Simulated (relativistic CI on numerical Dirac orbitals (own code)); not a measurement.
## No23+: computed level list

Calculated at this level of theory: Dirac-Coulomb-Breit CI, separate exchange-only KLI orbitals for each configuration, QED by a radiative potential, unscaled Slater integrals (own radial code, finite nucleus).

Configurations in the expansion (outside the closed core [Kr] 4d10 4f14 5s2): 5p⁶5d¹⁰6s, 5p⁶5d¹⁰5f, 5p⁶5d¹⁰6p, 5p⁶5d¹⁰6d, 5p⁶5d⁹6s5f, 5p⁶5d¹⁰6f, 5p⁶5d⁹6s², 5p⁶5d¹⁰5g, 5p⁶5d¹⁰6g, 5p⁶5d⁹6s5g, 5p⁶5d¹⁰7s, 5p⁵5d¹⁰6s5f. Double excitations out of closed p, d and f shells are left out; levels of such configurations are missing from the list, as are those of other unlisted configurations, and high levels can miss mixing partners.

The lowest level is 5p⁶5d¹⁰6s ²S1/2, with 100 % of that term; Hund's rules for 5p⁶5d¹⁰6s give ²S with J = 1/2, in agreement.

```tsv
No.	Configuration	Term	J	E (cm⁻¹)	%	Lifetime (s)	jj configuration (%)
1	5p⁶5d¹⁰6s	²S	1/2	0	100		6s (100)
2	5p⁶5d¹⁰5f	²F°	5/2	63381	100	1.12e+06	5f5/2 (100)
3	5p⁶5d¹⁰5f	²F°	7/2	95823	100	2.54e-03	5f7/2 (100)
4	5p⁶5d¹⁰6p	²P°	1/2	293587	99	8.07e-11	6p1/2 (99)
5	5p⁶5d¹⁰6p	²P°	3/2	629618	99	8.84e-12	6p3/2 (99)
6	5p⁶5d¹⁰6d	²D	3/2	1086186	100	1.90e-12	6d3/2 (100)
7	5p⁶5d¹⁰6d	²D	5/2	1143654	99	3.10e-12	6d5/2 (99)
8	5p⁶5d⁹6s5f	⁴P°	1/2	1206386	91	1.28e-08	5d5/2^5 6s 5f5/2 (98)
9	5p⁶5d⁹6s5f	⁴P°	3/2	1221019	75	1.99e-09	5d5/2^5 6s 5f5/2 (87)
10	5p⁶5d⁹6s²	²D	5/2	1221486	99	2.23e-10	5d5/2^5 (99)
11	5p⁶5d⁹6s5f	²P°	1/2	1234208	75	6.33e-09	5d5/2^5 6s 5f5/2 (94)
12	5p⁶5d⁹6s5f	⁴D°	5/2	1244978	46	1.30e-06	5d5/2^5 6s 5f5/2 (82)
13	5p⁶5d⁹6s5f	⁴H°	11/2	1246928	56	3.62e-06	5d5/2^5 6s 5f5/2 (95)
14	5p⁶5d⁹6s5f	²H°	9/2	1250434	49	1.07e-07	5d5/2^5 6s 5f5/2 (99)
15	5p⁶5d⁹6s5f	²D°	3/2	1255420	30	2.27e-09	5d5/2^5 6s 5f5/2 (95)
16	5p⁶5d⁹6s5f	⁴F°	7/2	1260314	51	2.28e-05	5d5/2^5 6s 5f5/2 (90)
17	5p⁶5d⁹6s5f	⁴H°	13/2	1264168	100	1.11e-02	5d5/2^5 6s 5f7/2 (100)
18	5p⁶5d⁹6s5f	⁴F°	5/2	1268235	37	1.06e-07	5d5/2^5 6s 5f5/2 (71)
19	5p⁶5d⁹6s5f	⁴G°	9/2	1268764	38	2.39e-07	5d5/2^5 6s 5f5/2 (92)
20	5p⁶5d⁹6s5f	²G°	7/2	1273396	45	7.98e-08	5d5/2^5 6s 5f5/2 (93)
21	5p⁶5d⁹6s5f	²D°	3/2	1280368	51	5.58e-09	5d5/2^5 6s 5f7/2 (95)
22	5p⁶5d⁹6s5f	²D°	5/2	1280435	50	1.19e-07	5d5/2^5 6s 5f7/2 (57)
23	5p⁶5d⁹6s5f	²H°	11/2	1282841	84	9.00e-08	5d5/2^5 6s 5f7/2 (95)
24	5p⁶5d⁹6s5f	⁴F°	9/2	1293413	56	3.19e-07	5d5/2^5 6s 5f7/2 (95)
25	5p⁶5d⁹6s5f	⁴G°	11/2	1301242	81	4.25e-07	5d5/2^5 6s 5f7/2 (100)
26	5p⁶5d⁹6s5f	²F°	7/2	1304937	54	7.83e-08	5d5/2^5 6s 5f7/2 (98)
27	5p⁶5d⁹6s5f	²F°	7/2	1312085	49	3.48e-07	5d5/2^5 6s 5f7/2 (84)
28	5p⁶5d⁹6s5f	²G°	9/2	1315957	64	9.09e-08	5d5/2^5 6s 5f7/2 (97)
29	5p⁶5d⁹6s5f	²F°	5/2	1317705	41	9.72e-08	5d5/2^5 6s 5f7/2 (95)
30	5p⁶5d¹⁰5g	²G	7/2	1330788	100	9.89e-13	5g7/2 (100)
31	5p⁶5d¹⁰5g	²G	9/2	1331623	100	1.05e-12	5g9/2 (100)
32	5p⁶5d⁹6s5f	⁴D°	1/2	1336058	72	5.21e-12	5d5/2^5 6s 5f7/2 (52)
33	5p⁶5d⁹6s5f	⁴D°	3/2	1341678	41	5.18e-12	5d5/2^5 6s 5f7/2 (48)
34	5p⁶5d⁹6s²	²D	3/2	1376565	100	1.00e-09	5d3/2^3 5d5/2^6 (100)
35	5p⁶5d⁹6s5f	⁴H°	7/2	1394199	77	2.69e-07	5d3/2^3 5d5/2^6 6s 5f5/2 (97)
36	5p⁶5d⁹6s5f	²H°	9/2	1403755	43	6.47e-08	5d3/2^3 5d5/2^6 6s 5f5/2 (95)
37	5p⁶5d⁹6s5f	²D°	3/2	1407300	45	8.97e-08	5d3/2^3 5d5/2^6 6s 5f5/2 (95)
38	5p⁶5d⁹6s5f	²D°	5/2	1408071	49	8.79e-08	5d3/2^3 5d5/2^6 6s 5f5/2 (68)
39	5p⁶5d⁹6s5f	⁴D°	5/2	1423868	36	2.80e-07	5d3/2^3 5d5/2^6 6s 5f7/2 (68)
40	5p⁶5d⁹6s5f	²P°	3/2	1431870	32	2.79e-10	5d3/2^3 5d5/2^6 6s 5f7/2 (93)
41	5p⁶5d⁹6s5f	⁴G°	5/2	1433149	61	7.18e-08	5d3/2^3 5d5/2^6 6s 5f5/2 (91)
42	5p⁶5d⁹6s5f	⁴G°	7/2	1438648	44	7.05e-08	5d3/2^3 5d5/2^6 6s 5f5/2 (78)
43	5p⁶5d⁹6s5f	²H°	11/2	1440308	58	6.21e-08	5d3/2^3 5d5/2^6 6s 5f7/2 (99)
44	5p⁶5d⁹6s5f	²H°	9/2	1444149	61	8.82e-07	5d3/2^3 5d5/2^6 6s 5f7/2 (96)
45	5p⁶5d⁹6s5f	²F°	7/2	1454432	46	6.96e-08	5d3/2^3 5d5/2^6 6s 5f7/2 (80)
46	5p⁶5d⁹6s5f	²G°	9/2	1459493	50	5.35e-08	5d3/2^3 5d5/2^6 6s 5f7/2 (99)
47	5p⁶5d⁹6s5f	²F°	5/2	1463620	53	4.00e-08	5d3/2^3 5d5/2^6 6s 5f7/2 (91)
48	5p⁶5d⁹6s5f	²G°	7/2	1466519	62	8.27e-08	5d3/2^3 5d5/2^6 6s 5f7/2 (95)
49	5p⁶5d¹⁰7s	²S	1/2	1586207	100	1.77e-12	7s (100)
50	5p⁶5d⁹6s5f	²P°	1/2	1673613	97	1.11e-13	5d3/2^3 5d5/2^6 6s 5f5/2 (58)
51	5p⁶5d⁹6s5f	²P°	3/2	1674118	96	1.10e-13	5d3/2^3 5d5/2^6 6s 5f5/2 (58)
52	5p⁶5d¹⁰6f	²F°	5/2	1686684	100	3.67e-12	6f5/2 (100)
53	5p⁶5d¹⁰6f	²F°	7/2	1701598	100	4.23e-12	6f7/2 (100)
54	5p⁶5d¹⁰6g	²G	7/2	2221808	100	4.10e-12	6g7/2 (100)
55	5p⁶5d¹⁰6g	²G	9/2	2223800	100	4.23e-12	6g9/2 (100)
56	5p⁶5d⁹6s5g	⁴D	1/2	2412964	56	1.10e-11	5d5/2^5 6s 5g7/2 (56)
57	5p⁶5d⁹6s5g	⁴D	3/2	2420916	45	4.05e-12	5d5/2^5 6s 5g7/2 (54)
58	5p⁶5d⁹6s5g	⁴D	5/2	2444685	46	3.86e-12	5d5/2^5 6s 5g7/2 (39)
59	5p⁶5d⁹6s5g	²D	3/2	2453095	42	1.90e-12	5d5/2^5 6s 5g7/2 (44)
60	5p⁶5d⁹6s5g	⁴D	7/2	2475634	37	3.16e-12	5d5/2^5 6s 5g9/2 (49)
61	5p⁶5d⁹6s5g	²D	5/2	2487994	34	1.92e-12	5d5/2^5 6s 5g9/2 (52)
62	5p⁶5d⁹6s5g	⁴G	9/2	2499587	36	1.91e-12	5d5/2^5 6s 5g7/2 (35)
63	5p⁶5d⁹6s5g	⁴G	7/2	2501629	30	1.74e-12	5d5/2^5 6s 5g7/2 (43)
64	5p⁶5d⁹6s5g	⁴G	11/2	2504720	51	1.76e-12	5d5/2^5 6s 5g9/2 (54)
65	5p⁶5d⁹6s5g	²F	5/2	2504903	29	1.47e-12	5d5/2^5 6s 5g7/2 (49)
66	5p⁶5d⁹6s5g	⁴I	15/2	2512141	100	1.02e-12	5d5/2^5 6s 5g9/2 (100)
67	5p⁶5d⁹6s5g	²G	7/2	2516209	29	9.64e-13	5d5/2^5 6s 5g7/2 (49)
68	5p⁶5d⁹6s5g	⁴I	13/2	2519045	72	9.89e-13	5d5/2^5 6s 5g7/2 (63)
69	5p⁶5d⁹6s5g	²G	9/2	2523010	45	9.71e-13	5d5/2^5 6s 5g9/2 (57)
70	5p⁶5d⁹6s5g	²I	11/2	2526378	54	9.73e-13	5d5/2^5 6s 5g7/2 (99)
```

Energies count from the lowest computed level; ° marks odd parity; lifetimes are radiative, by E1, M1, E2, M2, E3 decay to levels of this space only. Filled j subshells are mostly left out of the jj labels.

The mean weight of the leading LS term, summed over parents, in these 70 levels is 65 %, and that of the leading jj configuration (from the same eigenvectors) 83 %, so jj coupling describes them better and the LS labels are nominal.

At this charge transitions that keep the count of f electrons are usually good to a few per cent. Levels that differ in their count of f electrons can be misplaced by several ten thousand cm⁻¹, since the correlation energy of f electrons is missing or only estimated; rates across such gaps can be off by orders of magnitude.

LS names give the leading component of a level, which can be under half, so a name can repeat, a term be missing and a line seem to break the LS rules.

Timing: the calculation behind this took 1.7 s on one thread of Arm Neoverse N1. The host was shared with other jobs, which can slow a run.
